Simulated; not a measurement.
Species: Pa8+. Configuration: [Hg] 6p3. All-electron calculation, Dirac Kohn-Sham, LB94 model potential, spin-unpolarised, spherical densities, finite nucleus; open shells fill j = l - 1/2 first; Fermi nuclear charge, rms radius 5.6995 fm. Program: a radial shooting solver on a logarithmic mesh with Libxc functionals. Some entries of the table are withheld. Estimate them.

| orbital | occ. | eigenvalue (Ry) | <r> (bohr) |
|---|---|---|---|
| 1s1/2 | 2 | -8311.480 | 0.01386 |
| 2s1/2 | 2 | -1554.139 | 0.05741 |
| 2p1/2 | 2 | -1500.977 | 0.04649 |
| 2p3/2 | 4 | -1232.613 | 0.05659 |
| 3s1/2 | 2 | -397.5470 | 0.1494 |
| 3p1/2 | 2 | -372.7797 | (1) |
| 3p3/2 | 4 | -311.1897 | (2) |
| 3d3/2 | 4 | -270.8937 | 0.1367 |
| 3d5/2 | 6 | -258.3075 | 0.1421 |
| 4s1/2 | 2 | -106.6827 | 0.3259 |
| 4p1/2 | 2 | -95.48667 | 0.3241 |
| 4p3/2 | 4 | -79.61246 | 0.3605 |
| 4d3/2 | 4 | (3) | (4) |
| 4d5/2 | 6 | (5) | (6) |
| 4f5/2 | 6 | -34.69115 | 0.3583 |
| 4f7/2 | 8 | -33.92701 | 0.3637 |
| 5s1/2 | 2 | -29.81853 | 0.6784 |
| 5p1/2 | 2 | (7) | 0.7055 |
| 5p3/2 | 4 | (8) | 0.7841 |
| 5d3/2 | 4 | -15.21558 | 0.8740 |
| 5d5/2 | 6 | -14.64165 | 0.9001 |
| 6s1/2 | 2 | (9) | 1.397 |
| 6p1/2 | 2 | -9.33683 | 1.505 |
| 6p3/2 | 1 | -8.45515 | 1.651 |

Answer. 
(1) 3p1/2 <r> (bohr): 0.1403
(2) 3p3/2 <r> (bohr): 0.1585
(3) 4d3/2 eigenvalue (Ry): -61.44611
(4) 4d3/2 <r> (bohr): 0.3576
(5) 4d5/2 eigenvalue (Ry): -58.50886
(6) 4d5/2 <r> (bohr): 0.3685
(7) 5p1/2 eigenvalue (Ry): -25.47308
(8) 5p3/2 eigenvalue (Ry): -21.66119
(9) 6s1/2 eigenvalue (Ry): -10.77780

The calculation behind this took 0.18 s of wall time on one thread (processor not recorded).
